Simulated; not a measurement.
The numbers below are computed, except where a source is named.
Os3+, 73 electrons, occupied as [Xe] 4f14 5d5 (the NIST ground configuration). Level of theory: Dirac Kohn-Sham, SOGGA, spin-unpolarised, spherical densities, point nucleus; open shells are shared between the two j in proportion to 2j + 1 (a radial shooting solver on a logarithmic mesh with Libxc functionals).

X-ray form factor f0, the Fourier transform of the density (f0(0) = 73):

| sin(theta)/lambda (1/angstrom) | f0 (electrons) |
|---|---|
| 0.05 | 72.328 |
| 0.1 | 70.432 |
| 0.15 | 67.617 |
| 0.2 | 64.258 |
| 0.25 | 60.685 |
| 0.3 | 57.136 |
| 0.4 | 50.594 |
| 0.5 | 45.006 |
| 0.6 | 40.270 |
| 0.8 | 32.627 |
| 1 | 26.745 |
| 1.25 | 21.458 |
| 1.5 | 18.047 |
| 2 | 14.237 |

The calculation behind this took 0.28 s on one thread of Arm Neoverse N1. The host was shared, so the time is rough.
